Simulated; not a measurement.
Reaction (substitution at a C–Ga bond): `O=[CH][GaH2]` + `C#CO` → `C#COC=O` + `[GaH3]`

Gas-phase electronic energies from the program, PBE0-D4/def2-TZVP geometries. CBS: MP2 limit from def2 TZ/QZ plus the TZ coupled-cluster correction, frozen cores. This one scheme is used for every species. Functionals use def2-TZVPP. HSE06 is defined as in plane-wave codes. For Ga outer-core shells are correlated without core-valence functions, which leaves a few kJ/mol of doubt a bond. Scalar relativity is left out up to krypton. One conformer a species, not always the lowest.

`O=[CH][GaH2]`:

Z-matrix (Å, degrees):
```
C
Ga 1 2.014
O 1 1.210 2 111.7
H 1 1.116 2 129.3 3 180.0
H 2 1.566 1 118.4 3 85.2
H 2 1.566 1 118.4 3 -85.2
```

`C#CO`:

```xyz
5

C     0.710    0.837    0.186
C    -0.142   -0.001    0.102
O    -1.106   -0.874    0.066
H     1.469    1.576    0.257
H    -0.930   -1.538   -0.611
```

`C#COC=O`:

```xyz
7

C     0.939    0.487    1.611
C     0.548    0.463    0.483
O     0.168    0.500   -0.768
C    -0.755   -0.434   -1.188
O    -1.234   -1.270   -0.507
H     1.279    0.498    2.619
H    -0.945   -0.245   -2.250
```

`[GaH3]`:

Z-matrix (Å, degrees):
```
Ga
H 1 1.568
H 1 1.568 2 120.0
H 1 1.568 2 120.0 3 -179.9
```

Q: Is it downhill or uphill in electronic energy at CCSD(T)/CBS, and by how much? (An estimate is asked.)

A: The calculation gave: Downhill: ΔE = -31.3 kJ/mol.

Q: What do these levels give: PBE-D4, BLYP-D4, r2SCAN-D4, PBE0-D4, r2SCANh-D4, HSE06-D4, ωB97X-V, PBE-QIDH, PBE, PBE0, HF/def2-TZVPP, CCSD/CBS(def2)? (An estimate is asked.)

A: The calculation gave: PBE-D4 -37.1, BLYP-D4 -36.2, r2SCAN-D4 -42.7, PBE0-D4 -38.7, r2SCANh-D4 -42.7, HSE06-D4 -38.4, ωB97X-V -41.4, PBE-QIDH -40.7, PBE -36.3, PBE0 -38.1, HF/def2-TZVPP -45.1, CCSD/CBS(def2) -30.3 kJ/mol.

Largest T1 diagnostic among the species: 0.017.

From BLYP to BHLYP (50 % exact exchange), in def2-TZVPP and without D4, ΔE moves by −6.3 kJ/mol. In def2-TZVPP, CCSD(T) changes the Hartree–Fock value by +8.7 kJ/mol (the triples alone add −1.1 kJ/mol) and MP2 changes it by +5.3 kJ/mol. Leaving LDA and LC-ωPBE aside and taking each functional with its dispersion term where it has one, the values, not all of them listed here, spread over 14.4 kJ/mol, from B97M-V to BLYP-D4. LDA lies −13.3 kJ/mol from PBE without D4.

Wall times of runs on species here (4 to 7 atoms): HSE06-D4/def2-TZVPP single point, 1 s on 2 threads; PBE-D4/def2-TZVPP single point (4 runs), 0.5 to 4 s each on 2 to 4 threads; LC-wPBE/def2-TZVPP single point (3 runs), 0.55 to 4.8 s each on 2 to 4 threads; wB97X-V/def2-TZVPP single point (4 runs), 1.1 to 12 s each on 2 to 4 threads; CCSD(T)/def2-TZVPP single point (4 runs), 2.7 to 30 s each on 2 to 4 threads, plus one NVIDIA H100 GPU for one of the runs; PBE0-D4/def2-TZVP relaxation (4 runs), 2.3 to 49 s each on 2 to 4 threads. They ran on Arm Neoverse V1 or Arm Neoverse V2 (where recorded). Some hosts and some GPUs were shared, and the program was a development build.
